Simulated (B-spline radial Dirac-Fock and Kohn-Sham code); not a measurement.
Photoabsorption cross section of Sg⁶⁺ by shell

System: Sg⁶⁺ in the configuration 1s2 2s2 2p6 3s2 3p6 3d10 4s2 4p6 4d10 4f14 5s2 5p6 5d10 5f14 6s2 6p6 (predicted ground configuration).

Level of theory: a relativistic central-field model (Hartree-Slater potential of the initial state, Latter tail, multipole expansion of the photon field, Dirac-Fock thresholds); a B-spline atomic structure program.

Computed thresholds (eV): K 164816.1, L1 32898.7, L2 31866.4, L3 23997.2, M1 8807.8, M2 8331.4, M3 6439.4, M4 5715.3, M5 5373.6, N1 2524.6, N2 2299.0, N3 1768.2, N4 1418.6, N5 1328.0, N6 867.0, N7 841.7, O1 681.0, O2 583.0, O3 441.0, O4 296.9, O5 275.9, O6 109.0, O7 105.3, P1 171.9, P2 136.7, P3 108.3.

```csv
photon energy (eV),total (b),K (%),L (%),M (%),N (%),O (%),P (%)
136,2.260e+07,–,–,–,–,98.9,1.1
151,1.626e+07,–,–,–,–,96.5,3.5
170,9.483e+06,–,–,–,–,95.6,4.4
228,1.367e+06,–,–,–,–,80.5,19.5
1110,3.226e+06,–,–,–,81.8,17.6,0.7
1290,2.386e+06,–,–,–,80.3,18.9,0.7
1370,2.418e+06,–,–,–,82.4,16.9,0.7
4210,252100,–,–,–,81.4,17.5,1.1
4800,185000,–,–,–,80.9,17.9,1.2
20400,19240,–,–,73.0,20.8,5.4,0.7
30200,15500,–,54.6,33.1,9.4,2.5,0.4
39700,12950,–,73.2,19.5,5.6,1.5,0.2
81100,2083,–,74.2,18.8,5.3,1.5,0.3
81800,2038,–,74.2,18.8,5.3,1.5,0.3
108000,988.8,–,74.4,18.6,5.3,1.5,0.3
```

Run: 5.4 s of CPU time on 1 thread of Intel(R) Xeon(R) Platinum 8488C (shared host), peak memory 0.45 GiB.
